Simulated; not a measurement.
Species: Tl IV. Configuration: [Xe] 4f14 5d10. Method: Dirac Kohn-Sham, PBE, spin-unpolarised, spherical densities, finite nucleus; Fermi nuclear charge, rms radius 5.4759 fm; computed with a radial shooting solver on a logarithmic mesh with Libxc functionals.

Unscreened Slater integrals over Kohn-Sham orbitals (eV). Large and small components are both included.

| integral | value |
|---|---|
| F0(5d5/2,5d5/2) | 18.074 |
| F2(5d5/2,5d5/2) | 9.4353 |
| F4(5d5/2,5d5/2) | 6.2811 |
| F0(5d5/2,5d3/2) | 18.370 |
| F2(5d5/2,5d3/2) | 9.5836 |
| G2(5d5/2,5d3/2) | 9.5688 |
| G4(5d5/2,5d3/2) | 6.3738 |
| F0(5d5/2,5p3/2) | 20.270 |
| F2(5d5/2,5p3/2) | 10.220 |
| G1(5d5/2,5p3/2) | 12.498 |
| G3(5d5/2,5p3/2) | 7.7591 |
| F0(5d5/2,5p1/2) | 20.872 |
| G3(5d5/2,5p1/2) | 7.0985 |
| F0(5d3/2,5d3/2) | 18.684 |
| F2(5d3/2,5d3/2) | 9.7582 |
| F0(5d3/2,5p3/2) | 20.710 |
| F2(5d3/2,5p3/2) | 10.577 |
| G1(5d3/2,5p3/2) | 13.134 |
| G3(5d3/2,5p3/2) | 8.1565 |
| F0(5d3/2,5p1/2) | 21.364 |
| G1(5d3/2,5p1/2) | 12.199 |
| F0(5p3/2,5p3/2) | 23.657 |
| F2(5p3/2,5p3/2) | 12.752 |
| F0(5p3/2,5p1/2) | 24.713 |
| G2(5p3/2,5p1/2) | 12.918 |
| F0(5p1/2,5p1/2) | 25.984 |

Cost: the calculation behind this needed 0.12 s (wall time) on one thread (processor not recorded).
